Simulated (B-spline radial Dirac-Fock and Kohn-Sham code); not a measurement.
# Elastic scattering of 57 keV electrons by neutral radium

The computed values come from a B-spline atomic structure program: relativistic (Dirac) partial waves in the static field of the Dirac-Fock atom with Furness-McCarthy exchange, without polarisation or absorption potentials.

```tsv
θ (°)	dσ/dΩ (a₀²/sr)	Sherman function
0	1530	0.000
0.5	757	0.000
1	279	0.000
2	67.8	0.000
4	10.5	0.000
8	1.29	0.000
12	0.356	-0.001
16	0.143	-0.001
24	0.0363	0.007
32	0.0135	0.028
45	0.00435	0.067
60	0.00183	0.039
75	0.00103	-0.094
90	0.000701	-0.264
105	0.000540	-0.392
120	0.000456	-0.436
135	0.000411	-0.395
150	0.000387	-0.292
165	0.000376	-0.154
180	0.000373	0.000
```

The total elastic cross section is 1.53 a₀², the first transport cross section 0.0146 a₀² and the second, weighted with (3/2) sin²θ, 0.0296 a₀². The mean deflection is ⟨1 − cos θ⟩ = 0.00953, and 0.20 % of the collisions scatter beyond 90°.
